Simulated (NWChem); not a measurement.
```tsv
	SMILES	formula	geometry optimised at
A	[GaH2][AsH2]	GaAsH4	PBE0/def2-SVP
B	[AsH2]B	BAsH4	PBE0/def2-SVP
C	C[S][SnH3]	CH6SSn	PBE0/def2-SVP
D	[InH2][AsH2]	InAsH4	PBE0/def2-SVP
```

Q: Rank by vertical ionisation energy (ΔSCF), lowest first, as NWChem gives it at PBE/def2-SVP; def2 core potentials past Kr.

A: C (8.60 eV), D (8.83 eV), A (9.15 eV), B (9.69 eV)
